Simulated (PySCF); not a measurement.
Substituent chemical shifts

Parent skeleton `[O:1]=[C:2]1[CH2:3][SiH2:4][O:5][SiH2:6]1`; one hydrogen on atom 3 is replaced by X. Hydrogens on one atom are averaged.

Level of theory: geometry: GFN2-xTB, shieldings: GIAO PBE0/pcSseg-1, in PySCF 2.14 (single conformer, no relativistic terms, no solvent model).

δ = σ(ref) − σ, references computed at the same level: $^{17}$O (σref 336.08) against H2O; $^{13}$C (σref 186.93) and $^{29}$Si (σref 349.16) and $^{1}$H (σref 31.72) vs TMS.

Parent (X = H): O1 876.0, C2 247.2, C3 38.3, Si4 -10.7, O5 25.7, Si6 -49.0, H(C3) 2.14, H(Si4) 5.55, H(Si6) 4.75 ppm. Effects are Δδ = δ(X) − δ(H), positive for deshielding.

(1) Order these by the shift of O5, most shielded first.
A. X = OCHO
B. X = CN
C. X = CH2CN
D. X = CH2Cl
E. X = F
F. X = CH=NMe

(2) Order these by the shift of H(Si4), most shielded first.
A. X = OC2H5
B. X = CH2Cl
C. X = CN
D. X = SO3H

(3) Order these by the shift of C2, most shielded first.
A. X = CH2CN
B. X = CH2NH2
C. X = CH2Cl
D. X = CN
E. X = OCHO

Answers

(1) E (-16.6 ppm), B (-1.5 ppm), C (+1.1 ppm), F (+2.9 ppm), D (+6.0 ppm), A (+41.2 ppm).

(2) A (-0.25 ppm), B (-0.13 ppm), C (+0.02 ppm), D (+0.20 ppm).

(3) D (-12.4 ppm), E (-7.6 ppm), A (-0.8 ppm), C (+1.3 ppm), B (+6.4 ppm).

Unscaled 17O shifts of doubly bonded oxygen tend to come out too high, by tens of ppm or more. Experimental scales use liquid or dissolved standards, which lie at an offset from isolated H2O (liquid H2O: subtract about 36 ppm).

Time and hardware: 10 timed runs behind this (PBE0/pcSseg-1 NMR shielding; inputs of 12 to 19 atoms) needed 17 to 45 s of wall time each (median 32 s), on one thread of various Arm Neoverse and Intel Xeon processors. The hosts were shared, so the times are rough.
